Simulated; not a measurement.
Basis sets compared for Cu(NCMe)F (C₂H₃CuFN). Total charge 0; singlet. Geometry PBE-D4/def2-SVP. The program on 4 threads of Arm Neoverse V2 on a shared host; times are rough, and most runs start from earlier orbitals.

```csv
atom,x (Å),y (Å),z (Å)
Cu1,-0.2437,2.5530,-0.9266
N2,-0.0850,0.8802,-0.3177
C3,0.0203,-0.2199,0.0806
C4,0.1505,-1.5777,0.5728
H5,1.2134,-1.8132,0.7858
H6,-0.2250,-2.3012,-0.1796
H7,-0.4321,-1.7095,1.5075
F8,-0.3984,4.1884,-1.5229
```

Binding counts from free atoms (Cu doublet, N quartet, C triplet, H doublet, F doublet) in the same basis, without a counterpoise term.

```
                            level  functions  energy (Eh)  HOMO (eV)  LUMO (eV)  binding per atom (eV)  wall time
                  PBE-D4/def2-SVP        102   -1872.2528      -4.91      -1.62                   4.33      0.7 s
                 PBE-D4/def2-TZVP        187   -1872.7872      -5.45      -1.90                   4.25      1.4 s
r2SCAN-D4/def2-TZVP (with forces)        187   -1873.1516      -5.46      -1.70                   4.11      3.3 s
                 PBE0-D4/def2-SVP        102   -1872.2520      -6.27      -0.79                   4.13        1 s
                PBE0-D4/def2-TZVP        187   -1872.7741      -6.67      -0.99                   4.07        2 s
```

(1) Estimate the rows for PBE-D4/def2-TZVPD, r2SCAN-D4/def2-TZVPD, PBE0-D4/def2-TZVPD.

Results:

(1) 
| level | functions | energy (Eh) | HOMO (eV) | LUMO (eV) | binding per atom (eV) | wall time |
| --- | --- | --- | --- | --- | --- | --- |
| PBE-D4/def2-TZVPD | 226 | -1872.7923 | -5.50 | -1.97 | 4.27 | 2 s |
| r2SCAN-D4/def2-TZVPD | 226 | -1873.1557 | -5.50 | -1.76 | 4.12 | 4 s |
| PBE0-D4/def2-TZVPD | 226 | -1872.7783 | -6.71 | -1.07 | 4.08 | 2.8 s |
